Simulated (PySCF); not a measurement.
ClGe, charge +1, singlet, geometry from GFN2-xTB (a state made from the parent by changing its charge); WB97M-V/def2-SVPD in PySCF.

The PySCF input:
```python
from pyscf import gto, scf, dft

mol = gto.Mole()
mol.atom = '''
    Cl   -0.00000000   -0.00000000   -1.31702698
    Ge    0.00000000    0.00000000    0.69967058
'''
mol.basis = 'def2-svpd'
mol.charge = 1
mol.verbose = 4
mol.build()

mf = dft.RKS(mol)
mf.xc = 'wb97m_v'
mf.grids.atom_grid = (99, 590)
mf.grids.prune = None
mf.kernel()
```

The log (banner, timings and long lists left out):

```
PySCF version 2.14.0

[INPUT] verbose = 4
[INPUT] num. atoms = 2
[INPUT] num. electrons = 48
[INPUT] charge = 1
[INPUT] spin (= nelec alpha-beta = 2S) = 0
[INPUT] symmetry False subgroup None
[INPUT] Mole.unit = angstrom
[INPUT] Symbol           X                Y                Z      unit          X                Y                Z       unit  Magmom
[INPUT]  1 Cl     0.000000000000   0.000000000000  -1.317026980000 AA    0.000000000000   0.000000000000  -2.488820290863 Bohr   0.0
[INPUT]  2 Ge     0.000000000000   0.000000000000   0.699670580000 AA    0.000000000000   0.000000000000   1.322185773616 Bohr   0.0

nuclear repulsion = 142.744459283463
number of shells = 25
number of NR pGTOs = 125
number of NR cGTOs = 65
basis = def2-svpd
ecp = {}

******** <class 'pyscf.dft.rks.RKS'> ********
method = RKS
initial guess = minao
damping factor = 0
level_shift factor = 0
DIIS = <class 'pyscf.scf.diis.CDIIS'>
diis_start_cycle = 1
diis_space = 8
diis_damp = 0
SCF conv_tol = 1e-09
SCF conv_tol_grad = None
SCF max_cycles = 50
direct_scf = True
direct_scf_tol = 1e-13
XC library pyscf.dft.libxc version 7.1.2
    S. Lehtola, C. Steigemann, M. J. T. Oliveira, and M. A. L. Marques,  SoftwareX 7, 1–5 (2018)
XC functionals = wb97m_v
    N. Mardirossian and M. Head-Gordon,  J. Chem. Phys. 144, 214110 (2016)
radial grids:
    Treutler-Ahlrichs [JCP 102, 346 (1995); DOI:10.1063/1.469408] (M4) radial grids

becke partition: Becke, JCP 88, 2547 (1988); DOI:10.1063/1.454033
pruning grids: None
grids dens level: 3
symmetrized grids: False
atomic radii adjust function: <function treutler_atomic_radii_adjust>
User specified grid scheme (99, 590)
** Following is NLC and NLC Grids **
NLC functional = wb97m_v
radial grids:
    Treutler-Ahlrichs [JCP 102, 346 (1995); DOI:10.1063/1.469408] (M4) radial grids

becke partition: Becke, JCP 88, 2547 (1988); DOI:10.1063/1.454033
pruning grids: <function nwchem_prune>
grids dens level: 3
symmetrized grids: False
atomic radii adjust function: <function treutler_atomic_radii_adjust>
small_rho_cutoff = 0
Set gradient conv threshold to 3.16228e-05
Initial guess from minao.
tot grids = 116824
tot grids = 39520
init E= -2536.10152189559
  HOMO = -0.346022533393697  LUMO = -0.0741623265123998  gap/eV = 7.39769
cycle= 1 E= -2536.33462070267  delta_E= -0.233  |g|= 0.483  |ddm|= 1.46
  HOMO = -0.673854702928803  LUMO = -0.336851763620673  gap/eV = 9.17032
cycle= 2 E= -2536.36195630664  delta_E= -0.0273  |g|= 0.488  |ddm|= 1.32
  HOMO = -0.690582825607007  LUMO = -0.291276547455584  gap/eV = 10.86568
cycle= 3 E= -2536.40369341757  delta_E= -0.0417  |g|= 0.0324  |ddm|= 0.48
  HOMO = -0.676279037556341  LUMO = -0.275627979571436  gap/eV = 10.90227
cycle= 4 E= -2536.40395585851  delta_E= -0.000262  |g|= 0.00886  |ddm|= 0.0701
  HOMO = -0.67572273489907  LUMO = -0.273591765440792  gap/eV = 10.94254
cycle= 5 E= -2536.40398162419  delta_E= -2.58e-05  |g|= 0.00259  |ddm|= 0.0176
  HOMO = -0.67552585031043  LUMO = -0.273691137540444  gap/eV = 10.93448
cycle= 6 E= -2536.40398364583  delta_E= -2.02e-06  |g|= 0.000765  |ddm|= 0.00522
  HOMO = -0.675552236535756  LUMO = -0.273679607134349  gap/eV = 10.93551
cycle= 7 E= -2536.40398378204  delta_E= -1.36e-07  |g|= 9.62e-05  |ddm|= 0.0012
  HOMO = -0.675566240057894  LUMO = -0.273695789924909  gap/eV = 10.93545
cycle= 8 E= -2536.40398378933  delta_E= -7.28e-09  |g|= 2.52e-05  |ddm|= 0.000332
  HOMO = -0.675566294469118  LUMO = -0.273698539321242  gap/eV = 10.93538
cycle= 9 E= -2536.40398378996  delta_E= -6.38e-10  |g|= 3.61e-06  |ddm|= 0.000106
  HOMO = -0.675566112561009  LUMO = -0.27369863492391  gap/eV = 10.93537
Extra cycle  E= -2536.40398378998  delta_E= -1.64e-11  |g|= 1.59e-06  |ddm|= 1e-05
converged SCF energy = -2536.40398378998
```
